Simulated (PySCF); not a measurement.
Series formyl-X, proton added: substituent effects on one reactive site. All species are isolated molecules in the gas phase. One relaxed conformer stands for each flexible species; it need not be the lowest. The site is fixed along the series; a substituent can offer a better one. Strings in code marks are SMILES. All members: charge +1, multiplicity 1. Level: TPSSh-D3(BJ)/def2-TZVP (PySCF), beside PBE-D3(BJ)/def2-TZVP // TPSSh-D3(BJ)/def2-TZVP (PySCF) at the same geometries. Delta-SCF ions had no search for a lower state.  The removal energy is E(N − 1 electrons) − E(N electrons) at the parent's geometry.

| species | vertical ionisation energy (Delta-SCF), PBE (eV) | vertical ionisation energy (Delta-SCF), TPSSh-D3(BJ) (eV) |
|---|---|---|
| `[H]/[O+]=C/[S@@](C)=O` (O–S–C–O torsion 165°) | 15.14 | 15.08 |
| `[H]/[O+]=C/N(C)C` (C–N–C–O torsion 0°) | 15.76 | 15.86 |
| `[H]/[O+]=C\[SeH]` (O–C–Se–H torsion 0°) | 16.79 | 16.79 |
| `[H]/[O+]=C\C(C)C` (C–C–C–O torsion 119°) | 16.84 | 17.09 |
| `[H]/[O+]=C\S` (O–C–S–H torsion 0°) | 17.77 | 17.74 |
| `[H]/[O+]=C\B` (H–B–C–O torsion 92°) | 18.81 | 19.04 |
| `[H]/[O+]=C\C` | 19.80 | withheld |
| `[H]/[O+]=C\O` (H–O–C–O torsion 0°) | 20.84 | 20.75 |

Task: Fit y = a + b·x, y being the vertical ionisation energy (Delta-SCF) at the first level, to the 7 complete rows by least squares, with x = the PBE value in eV. Give a, b and the rms residual, and predict the withheld value.

Result: Means of the 7 rows: x̄ = 17.421, ȳ = 17.479 eV. Σ(x − x̄)² = 22.438 and Σ(x − x̄)(y − ȳ) = 22.265, so b = 0.992 and a = ȳ − b·x̄ = 0.197 eV. The rms residual is 0.128 eV. At x = 19.8 the line gives 19.84 eV. The run for `[H]/[O+]=C\C` gave 19.99 eV, so the line is off by 0.15 eV, within twice the rms residual.

Codes: PySCF.
